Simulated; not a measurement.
Problem. Coulomb parameter of the 4f shell of neutral ytterbium in the model configuration [Xe] 4f12 6s2 6p2, as a second difference U = [E(n + 0.5) + E(n - 0.5) - 2 E(n)] / (0.5)^2 with all orbitals relaxed. "Bare": the charge of the atom changes with n. "Screened": the 6p shell takes up the change at fixed total charge, which measures U(4f,4f) + U(6p,6p) - 2 U(4f,6p). Calculated with a radial shooting solver on a logarithmic mesh with Libxc functionals: Dirac Kohn-Sham, BLYP, spin-unpolarised, spherical densities, finite nucleus; open shells are shared between the two j in proportion to 2j + 1; Fermi nuclear charge, rms radius 5.3108 fm. Estimate both.

Solution. U(bare) = 17.154 eV, U(screened by 6p) = 10.840 eV, against the Slater integral F0(4f,4f) = 35.765 eV with frozen orbitals. The step up makes a negative ion, whose loosely bound charge lowers the bare value.

Timing: 5 timed runs behind this took 0.16 to 0.17 s of wall time each (median 0.17 s), on one thread (processor not recorded).
